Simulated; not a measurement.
Relaxation of C2H8ClNSi2 (14 atoms, charge 0, multiplicity 1), to a largest force component of 0.02 eV/Å in at most 40 steps.

Level of theory: RKS PBE/STO-3G.

```xyz
14
Properties=species:S:1:pos:R:3
Cl -0.490 3.009 0.044
Si -0.654 1.119 0.680
C -1.169 -0.016 -0.754
C -0.190 -1.261 -0.593
Si 1.345 -0.678 0.176
N 0.901 0.647 1.215
H -1.564 1.035 1.821
H -0.883 0.491 -1.703
H -2.197 -0.256 -0.687
H -0.105 -1.766 -1.529
H -0.756 -1.990 0.105
H 2.255 -0.089 -0.818
H 1.971 -1.688 0.974
H 1.524 1.412 1.098
```

Q: Where does it end, and by what steps?

A: The forces met the threshold. Limits of this set-up: minimal basis. After 7 steps the energy has fallen by 1.101 eV; H14 moved furthest, 0.77 Å.

```csv
step,energy less start (eV),largest force component (eV/Å),accepted
0,0.0000,3.830,yes
1,-0.8322,1.124,yes
2,-0.9581,0.771,yes
3,-1.0104,0.928,yes
4,-1.0765,0.392,yes
5,-1.0969,0.112,yes
6,-1.1007,0.047,yes
7,-1.1011,0.014,yes
```

```xyz
14
Properties=species:S:1:pos:R:3
Cl -0.591 3.170 -0.267
Si -0.686 1.234 0.652
C -1.199 -0.045 -0.655
C -0.185 -1.250 -0.646
Si 1.465 -0.686 0.100
N 0.857 0.623 1.099
H -1.584 1.453 1.785
H -1.184 0.445 -1.647
H -2.233 -0.402 -0.494
H -0.070 -1.656 -1.668
H -0.599 -2.066 -0.025
H 2.420 -0.251 -0.920
H 2.118 -1.703 0.919
H 1.459 1.106 1.796
```

The run took 22 s on 1 thread of Arm Neoverse V2, with other jobs on the host, peak memory 0.14 GiB.
